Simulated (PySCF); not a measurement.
# EPR parameters of C4H11Si3

Species: C4H11Si3 (doublet state).
Structure used (GFN2-xTB), in Å, numbered top down from 1:
```
atom  x, y, z in Å
C1     3.7558   -0.9146    0.0503
C2     2.5297   -0.2414   -0.3183
C3     1.5099    0.3204   -0.6296
Si4   -0.0683    1.1614   -1.0774
C5    -1.4854    0.4769    0.0061
Si6   -3.1298    1.3683   -0.3162
Si7   -1.7277   -1.4016   -0.1667
H8     3.5975   -1.5121    0.9484
H9     4.0778   -1.5706   -0.7587
H10    4.5398   -0.1825    0.2450
H11   -0.3539    0.9155   -2.4966
H12    0.0891    2.6030   -0.8299
H13   -1.2075    0.6687    1.0474
H14   -3.1205    2.7772    0.0847
H15   -3.6004    1.2251   -1.6931
H16   -2.7500   -1.8377    0.7912
H17   -0.4827   -2.1307    0.0960
H18   -2.1822   -1.7189   -1.5237
```

The hyperfine couplings belong to this conformer and change with its torsions.

The species is `CC#C[SiH2][C@@H]([SiH2])[SiH3]` [radical].

Method: UKS B3LYP, pcH-1 on C H Si, non-relativistic, mean-field spin-orbit, GIAO in PySCF. The structure is a single GFN2-xTB conformer in the gas phase; no vibrational or solvent corrections. The geometry wasn't refined by DFT: couplings that depend on bond lengths, twists or pyramidal angles can differ widely from those at the functional's own minimum, by a factor of two or more for some ions and for spin on atoms past the first row. Stability of the SCF solution: not tested.

* g1, g2, g3: 2.00210, 2.00383, 2.00434
* g_iso: 2.00342
* Form of g: rhombic: the two nearest values differ by 23 % of g3 − g1
* ⟨S²⟩: 0.7516 (exact 0.7500)
* HOMO–LUMO gap, α and β orbitals: 5.31, 4.86 eV

Hyperfine couplings atom by atom, in G; T1 to T3 are the principal values of the dipolar part (MHz turned into gauss with g_iso; 10 G = 1 mT):

```csv
atom,isotope,a_iso,of which spin–orbit,T1,T2,T3,Mulliken spin population
C1,13C,0.0,0.0,0.0,0.0,0.0,0.00
C2,13C,1.2,0.0,-0.3,-0.1,0.5,0.01
C3,13C,6.7,0.0,-0.4,-0.3,0.7,0.01
Si4,29Si,-25.0,0.0,-2.6,1.2,1.5,0.03
C5,13C,5.0,0.0,-1.6,-1.6,3.2,0.00
Si6,29Si,-161.4,0.4,-60.7,30.3,30.4,0.97
Si7,29Si,-6.0,0.0,-0.7,0.3,0.4,0.00
H8,1H,0.4,0.0,-0.1,-0.1,0.2,0.00
H9,1H,0.0,0.0,-0.1,-0.1,0.1,0.00
H10,1H,0.1,0.0,-0.1,-0.1,0.1,0.00
H11,1H,-0.5,0.0,-0.6,-0.3,0.9,0.00
H12,1H,-0.5,0.0,-0.7,-0.2,0.9,0.00
H13,1H,1.1,0.0,-1.4,-0.8,2.2,0.00
H14,1H,12.8,0.0,-3.5,0.5,3.0,0.00
H15,1H,10.4,0.0,-3.5,0.5,3.1,0.00
H16,1H,0.0,0.0,-0.9,-0.6,1.5,0.00
H17,1H,0.6,0.0,-0.3,-0.3,0.6,0.00
H18,1H,-0.1,0.0,-0.6,-0.5,1.0,0.00
```

The largest Mulliken spin population is on Si6 (+0.97). The angles at Si6 add up to 337.4°, so it is pyramidal.

Under fast tumbling the dipolar parts average out, and these isotropic splittings remain: 2 × 1H (H14/H15, I = 1/2, 3 lines) with 1.16 mT, 1 × 1H (H13, I = 1/2, 2 lines) with 0.11 mT, 1 × 1H (H11, I = 1/2, 2 lines) with 0.05 mT and 1 × 1H (H12, I = 1/2, 2 lines) with 0.05 mT.

Means are taken over nuclei equivalent by connectivity, which assumes that they swap fast. The 1H value of +32.6 MHz is a mean of couplings from 29.2 to 36.0 MHz in this one geometry, not an average over conformers.

The 13C coupling of C3 (18.8 MHz) shows only in satellite lines or after enrichment, since that isotope makes up about 1.07 % of natural carbon.

The 29Si coupling of Si6 (-452.6 MHz) shows only in satellite lines or after enrichment, since that isotope makes up about 4.7 % of natural silicon.

The PySCF run behind this (18 atoms in its input) took 2 min on one thread of Arm Neoverse V2, with a peak memory of 1.1 GiB. The host was shared with other jobs.
